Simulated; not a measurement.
Values are calculated unless marked as measured or tabulated.
Polarisability of the dubnium ion Db+, [Rn] 5f14 6d2 7s2, at imaginary frequency. Level of theory: scalar-relativistic Kohn-Sham, LDA (Slater exchange, Perdew-Wang correlation), spin-polarised, spherical densities, finite nucleus; open shells are filled with parallel spins first (spin-orbit coupling, left out, can overturn this in heavy ions); Fermi nuclear charge, rms radius 5.96 fm (estimated from 0.836 A^(1/3) + 0.57 fm) (a radial shooting solver on a logarithmic mesh with Libxc functionals). Response by self-consistent Sternheimer equations with the Hartree and adiabatic LDA kernel, the relativistic mass of each level held fixed and spin-orbit coupling left out.

w (hartree)  alpha1(iw) (bohr^3)
0.00266                    39.37
0.0143                     39.28
0.0360                     38.78
0.0697                     37.27
0.118                      34.08
0.186                      29.00
0.280                      22.68
0.413                      16.42
0.605                      11.22
0.892                      7.361
1.35                       4.631
2.12                       2.719
3.59                       1.402
6.94                      0.5567
17.5                      0.1265

Static values: alpha1 = 39.38 bohr^3 (5.835 angstrom^3; uncoupled 73.33). C6 = 420.8, triple-dipole C9 = 11320 atomic units. One-pole (London) frequency 4 C6 / (3 alpha1^2) = 0.362 hartree, against 0.418 for minus the highest occupied eigenvalue.

Cost: the calculation behind this took 4.2 s on one thread (processor not recorded).
